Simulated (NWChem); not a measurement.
|  | SMILES | formula | geometry optimised at |
|---|---|---|---|
| A | [Pb]([Cl])[OH] | PbHOCl, singlet | PBE-D3(BJ)/def2-SVP |
| B | C#C[Si@@H](C)N | C3H7NSi | PBE-D3(BJ)/def2-SVP |
| C | [Br][AlH][Br] | AlHBr2 | PBE0/def2-SVP |
| D | [NH2][Y]([NH2])[NH2] | YN3H6 | PBE0/def2-SVP |

Problem. Rank by dipole moment, lowest first, as NWChem gives it at Hartree-Fock/def2-TZVP; def2 core potentials past Kr. Flexible species stand in one conformer each, which need not be the lowest.

Solution. D (0.00 D), B (0.77 D), C (1.04 D), A (6.19 D)
